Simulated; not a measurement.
Program: an electronic-structure code. Geometries: PBE0-D4/def2-TZVP. ΔE: electronic, gas phase. CBS: MP2 limit from def2 TZ/QZ plus the TZ coupled-cluster correction, frozen cores. This one scheme is used for every species. DFT in def2-TZVPP. Each species was taken in one conformer, which may not be the lowest.

Consider the cleavage of the B–Al bond: `CN[BH][AlH2]` + NH₃ → `CNBN` + `[AlH3]`.

Q: Is it downhill or uphill in electronic energy at CCSD(T)/CBS, and by how much? (Best estimate.)

A: The calculation gave: Downhill: ΔE = -26.3 kcal/mol.

Q: What do these levels give: r2SCAN-D4, ωB97X-V, BLYP, CCSD/def2-SVP, MP2/def2-TZVPP, SCS-MP2/def2-QZVPP? (Best estimate.)

A: Computed: r2SCAN-D4 -27.5, ωB97X-V -27.9, BLYP -27.0, CCSD/def2-SVP -30.1, MP2/def2-TZVPP -28.1, SCS-MP2/def2-QZVPP -28.2 kcal/mol.

Q: What do rigid-rotor, harmonic-oscillator terms from PBE0-D4/def2-TZVP frequencies (298.15 K, 1 bar) make of the CCSD(T)/CBS value? (An estimate is asked.)

A: Computed: ΔZPE = -1.5 kcal/mol, ΔH = -28.3 kcal/mol, ΔS = -13 J/(mol·K), ΔG = -27.3 kcal/mol.

Largest T1 diagnostic among the species: 0.014.

From r2SCAN to r2SCAN0 (25 % exact exchange), in def2-TZVPP and without D4, ΔE moves by −1.0 kcal/mol. At CCSD(T), def2-SVP lies −3.1 kcal/mol from the extrapolated value and def2-TZVPP −0.0 kcal/mol. In def2-TZVPP, CCSD(T) changes the Hartree–Fock value by +5.8 kcal/mol (the triples alone add +0.9 kcal/mol) and MP2 changes it by +4.1 kcal/mol.

Wall times of runs on species here (4 to 11 atoms): PBE0-D4/def2-TZVPP single point (4 runs), 0.35 to 4 s each; wB97X-V/def2-TZVPP single point (4 runs), 1.3 to 12 s each; PBE0-D4/def2-TZVP relaxation (4 runs), 1.1 to 44 s each; PBE0-D4/def2-TZVP vibrational analysis (4 runs), 6 s to 3.1 min each. They ran on 2 threads of AMD EPYC 7R13 or Arm Neoverse V1 (where recorded). Some hosts were shared with other jobs. The program was a development build.
